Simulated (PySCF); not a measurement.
# Telling isomers of C₇H₉N apart by NMR

All values are calculated (PySCF 2.14.0 with density-fitted response routines): structure optimised with GFN2-xTB, GIAO PBE0/pcSseg-1 shieldings. One computed conformer, one averaged value for each set of equivalent atoms, no solvent model, relativity neglected.

References, each an isolated molecule treated in the same way: $^{1}$H (σ = 31.72 ppm), $^{13}$C (σ = 186.93 ppm) vs TMS. Where no couplings were computed, multiplicities follow the n + 1 count of equivalent neighbours, and m marks all less simple cases (inequivalent or close neighbours, rings, F or P nearby). Shifts are as computed. Against solution values, carbons near 30 ppm lie about +3 ppm off and those near 130 ppm about +5 ppm. Of 1211 compounds with measured shifts, 218 miss one by over three times the rms of a fit or turn the order of signals round; such compounds aren't used in these exercises. OH and NH positions are gas-phase values without hydrogen bonding to other molecules.

(1) Tabulate the signals of `NCc1ccccc1`, `C=C[C@H](C)/C=C/C#N` and their relative energies.

(2) What is the quickest way to tell NCc1ccccc1 from C=C[C@H](C)/C=C/C#N?

Answers

(1) 
| SMILES | carbon types | δC | δH | E rel. (kcal/mol) |
| --- | --- | --- | --- | --- |
| NCc1ccccc1 | 1×C 5×CH 1×CH2 | 153.5, 135.0, 132.4, 131.8, 54.6 | 7.65 (m, 2H), 7.53 (m, 1H), 7.48 (d, 2H), 3.82 (s, 2H), 0.69 (br s, 2H) | 0.0 |
| C=C[C@H](C)/C=C/C#N | 1×C 4×CH 1×CH2 1×CH3 | 168.6, 148.7, 122.5, 122.2, 103.9, 52.3, 23.6 | 6.74 (m, 1H), 5.92 (m, 1H), 5.47 (m, 1H), 5.38 (d, 1H), 5.34 (m, 1H), 2.78 (m, 1H), 1.21 (d, 3H) | 38.6 |

Energies are electronic energies at PBE0/pcSseg-1 on these geometries, without zero-point or thermal terms, each for the one conformer computed, which needn't be the lowest.

(2) Count the carbon signals: 5 against 7. The first has an sp3 CH2 bonded to N, on an aromatic ring at 54.6 ppm, the second a terminal =CH2 carbon at 122.2 ppm. Their most deshielded carbons lie at 153.5 and 168.6 ppm. In the proton spectra the most deshielded non-exchanging signals are 7.65 (m, 2H) and 6.74 (m, 1H).

Timing: of two timed runs behind this (PBE0/pcSseg-1 NMR shielding; inputs of 17 atoms), the shorter needed 26 s of wall time and the longer 35 s, on one thread of Arm Neoverse V1 (where recorded). Some hosts were shared with other jobs, which can slow a run.
